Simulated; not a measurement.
A set of 12 reactions (group exchange), with CCSD(T)/CBS values in kJ/mol:

| reaction | ΔE |
| --- | --- |
| `CC(O)(F)[SeH]` + `[Cl][GeH]([Cl])[Cl]` → `[Cl][Ge]([Cl])([Cl])[SeH]` + `CC(O)F` | -102.6 |
| `F[SiH](F)N[SiH](Cl)Cl` + CH₄ → `C[SiH](F)N[SiH](Cl)Cl` + H–F | 149.0 |
| `N=C[NH][AlH][F]` + `CSC` → `C[S][AlH][F]` + `CNC=N` | 5.2 |
| `CSC(N)F` + `CCCCCCCCCCC` → `CCCCCCCCCCCC` + `NC(F)S` | 14.7 |
| `C[Si](F)(S)S` + BH₃ → `B[Si](C)(F)S` + H₂S | 78.1 |
| `C#C[SiH2]N` + `CBF` → `C#C[SiH2]B(C)F` + NH₃ | 74.5 |
| `N=C=C([SiH3])[SeH]` + CH₄ → `CC([SeH])=C=N` + SiH₄ | 66.0 |
| `N=C[NH][AlH][F]` + `CN[SiH3]` → `[F][AlH][NH][SiH3]` + `CNC=N` | -32.9 |
| `NC(F)[SiH2]Cl` + CH₄ → `C[SiH2]C(N)F` + HCl | 101.0 |
| `BN[SiH2]NC` + `COBCl` → `BB(Cl)OC` + `CN[SiH2]N` | 163.6 |
| `CO[SiH2][SeH]` + SiH₄ → `[SiH3][SiH2][SeH]` + CH₃OH | 89.8 |
| `[GeH3][CH2]CBr` + `OC(F)F` → `O[C](F)(F)[GeH3]` + `CCBr` | 36.8 |

Gas-phase electronic energies from the program, PBE0-D4/def2-TZVP geometries. CBS: MP2 limit from def2 TZ/QZ plus the TZ coupled-cluster correction, frozen cores. This one scheme is used for every species. DFT in def2-TZVPP. B3LYP here is the variant with VWN-RPA as its local correlation; programs differ in this. For Br, Ge, Se outer-core shells are correlated without core-valence functions, which leaves a few kJ/mol of doubt a bond. Scalar relativity is left out up to krypton. One conformer a species, not always the lowest. Close contacts that the SMILES don't draw, and that count in the energies: S···B 2.10 Å in `B[Si](C)(F)S`.

Give the mean, mean absolute and largest difference (level minus CCSD(T)/CBS, kJ/mol) for: PBE-D4, r2SCAN-D4, PBE0-D4, B3LYP-D4, PBE, PBE0, B3LYP, HF/def2-TZVPP, MP2/def2-TZVPP, SCS-MP2/def2-TZVPP, CCSD(T)/def2-TZVPP, HF/def2-QZVPP, MP2/CBS(def2), CCSD/CBS(def2). (An estimate is asked.)

The program gave:
```tsv
level	mean	mean absolute	largest
PBE-D4	-8.8	9.5	-36.5
r2SCAN-D4	-2.0	5.2	-17.3
PBE0-D4	-6.1	6.2	-20.9
B3LYP-D4	-0.1	2.3	-6.0
PBE	-7.9	10.0	-38.7
PBE0	-5.2	6.5	-22.9
B3LYP	1.2	4.4	12.0
HF/def2-TZVPP	11.3	13.6	53.9
MP2/def2-TZVPP	2.8	3.7	9.0
SCS-MP2/def2-TZVPP	4.4	4.9	12.1
CCSD(T)/def2-TZVPP	-0.1	2.1	-3.8
HF/def2-QZVPP	11.8	13.9	54.2
MP2/CBS(def2)	2.9	4.2	7.7
CCSD/CBS(def2)	1.2	2.0	7.8
```

The largest T1 diagnostic in the set is 0.014, for `N=C[NH][AlH][F]` (customary mark 0.02).

CCSD(T)/CBS is a level of theory with its own doubt, and the functionals carry their triple-zeta basis error, so these figures describe this set and don't rank the functionals.

Wall times of runs on species here (2 to 38 atoms): PBE-D4/def2-TZVPP single point (43 runs), 0.2 to 25 s each on 2 to 11 threads, plus one NVIDIA H100 GPU for 4 of the runs; r2SCAN-D4/def2-TZVPP single point (43 runs), 0.45 to 20 s each on 2 to 11 threads, plus one NVIDIA H100 GPU for 4 of the runs; MP2/def2-QZVPP single point (33 runs), 3.2 to 53 s each on 2 to 11 threads, plus one NVIDIA H100 GPU for 5 of the runs; PBE0-D4/def2-TZVP vibrational analysis (27 runs), 1.2 s to 3.9 min each on 2 to 4 threads. They ran on various AMD EPYC, Arm Neoverse and Intel Xeon processors (where recorded). Some hosts and some GPUs were shared with other jobs. The program was a development build.
